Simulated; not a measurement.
Computed with an electronic-structure code on PBE0-D4/def2-TZVP structures; ΔE is electronic, products minus reactants. CCSD(T)/CBS is the MP2 limit (def2-TZVPP, def2-QZVPP) plus CCSD(T) − MP2 in def2-TZVPP, frozen cores. This one scheme is used for every species. Functionals use def2-TZVPP. B3LYP here is the variant with VWN-RPA as its local correlation; programs differ in this. Each species was taken in one conformer, which may not be the lowest.

Reaction (substitution at a C–Si bond): `OC1([SiH3])CC1` + H–F → `OC1(F)CC1` + SiH₄

| level | ΔE (kcal/mol) | difference from CCSD(T)/CBS |
| --- | --- | --- |
| PBE-D4 | 8.1 | -3.2 |
| r2SCAN-D4 | 6.7 | -4.6 |
| PBE0-D4 | 8.4 | -2.9 |
| B3LYP-D4 | 7.4 | -3.9 |
| ωB97X-V | 6.3 | -5.0 |
| ωB97M-V | 7.4 | -3.9 |
| B2PLYP | 7.3 | -4.0 |
| r2SCAN | 6.2 | -5.1 |
| PBE0 | 6.9 | -4.4 |
| B3LYP | 4.7 | -6.6 |
| HF/def2-TZVPP | 2.1 | -9.2 |
| HF/def2-QZVPP | 2.4 | -8.9 |
| MP2/def2-QZVPP | 13.8 | 2.5 |
| SCS-MP2/def2-QZVPP | 11.4 | 0.1 |
| HF/CBS(def2) | 2.4 | -8.9 |
| CCSD/CBS(def2) | 10.6 | -0.7 |
| CCSD(T)/CBS | 11.3 | 0 |

Largest T1 diagnostic among the species: 0.011.

The D4 term adds +2.7 kcal/mol with B3LYP and +1.5 kcal/mol with PBE0; it sums over pairs of atoms, weighted by their polarisabilities, and B3LYP, whose exchange is more repulsive, gets the larger term. In def2-TZVPP, CCSD(T) changes the Hartree–Fock value by +7.1 kcal/mol (the triples alone add +0.8 kcal/mol) and MP2 changes it by +10.4 kcal/mol.

CCSD(T)/CBS has its own doubt, a few kJ/mol and more with outer-core shells, so smaller differences from it don't rank the levels.

Wall times of runs on species here (2 to 13 atoms): PBE0-D4/def2-TZVPP single point (4 runs), 0.15 to 2.2 s each on 2 to 4 threads; r2SCAN-D4/def2-TZVPP single point (4 runs), 0.5 to 3.1 s each on 2 to 4 threads; PBE0-D4/def2-TZVP vibrational analysis (2 runs), 1.2 to 9 s each on 2 threads; CCSD(T)/def2-TZVPP single point (4 runs), 0.25 s to 1.8 min each on 2 to 4 threads. They ran on Arm Neoverse V2 or Intel Xeon Platinum 8488C (where recorded). Some hosts were shared, and the program was a development build.
